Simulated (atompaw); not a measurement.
Building the PAW (atompaw) potential for germanium (Ge) (PBE, scalar-relativistic).

atompaw 4.2.0.5 was run on this input:

```
Ge 32
GGA-PBE scalarrelativistic loggrid 1500 logderivrange -14 5 476
4 4 3 0 0 0
4 0 1.5
4 1 2.5
0 0 0
c
c
v
v
c
v
v
v
2
1.25 1.15 0.85 1.25
n
n
y
-1.6
n
custom rrkj gramschmidtortho sinc
3 0 troulliermartins
0.95
0.95
0.70
1.25
1.25
0.95
PWSCFOUT
UPFDX 0.0125d0 UPFXMIN -7.d0 UPFZMESH 32.d0
END
```

Command:

```bash
atompaw < Ge.input > Ge.log
```

Output (summary file):

```
[... start of the log left out ...]
   Valence                  :     -691.56701628162807

 PAW parameters:
       lmax =            2
         rc =    1.2582798537634241
        irc =         1007
   rc_shape =    1.1566253930665653
    rc_vloc =   0.85404780758057941
    rc_core =    1.2582798537634241
   Vloc: Norm-conserving Troullier-Martins with l= 3;e=   0.0000E+00
   Projector type: RRKJ pseudization + Gram-Schmidt ortho.
   Sinc^2 compensation charge shape zeroed at   1.1566E+00

 Number of basis functions     6
 No.   n  nodes  l      Energy         Cp coeff         Occ
  1    3    2    0   -0.1245102E+02  0.1000000E+01  0.2000000E+01
  2    4    3    0   -0.8984114E+00 -0.1662582E-01  0.1500000E+01
  3    3    1    1   -0.8564936E+01  0.1000000E+01  0.6000000E+01
  4    4    2    1   -0.3122768E+00 -0.3274751E+00  0.2500000E+01
  5    3    0    2   -0.2219482E+01  0.1000000E+01  0.1000000E+02
  6  999    1    2   -0.1600000E+01  0.4163271E+00  0.0000000E+00

 Eigenvalues of overlap operator (in the basis of projectors):
    1       -4.81006552E-01
    2       -4.79945616E-01
    3        9.83753541E-02
    4        2.73269967E+00
    5        1.42391213E+01
    6        6.02474584E+01

The overlap operator has at least one negative eigenvalue!
It might be not positive definite...
Program is stopping.
This probably means that your projectors are too similar
or that your PAW basis is incomplete.
Advice: try to change your input parameters (f.i. : reference energies).
```

The run stopped because the overlap operator built from these waves and projectors is not positive definite.

The run took about 13 s on one core of a shared server CPU.
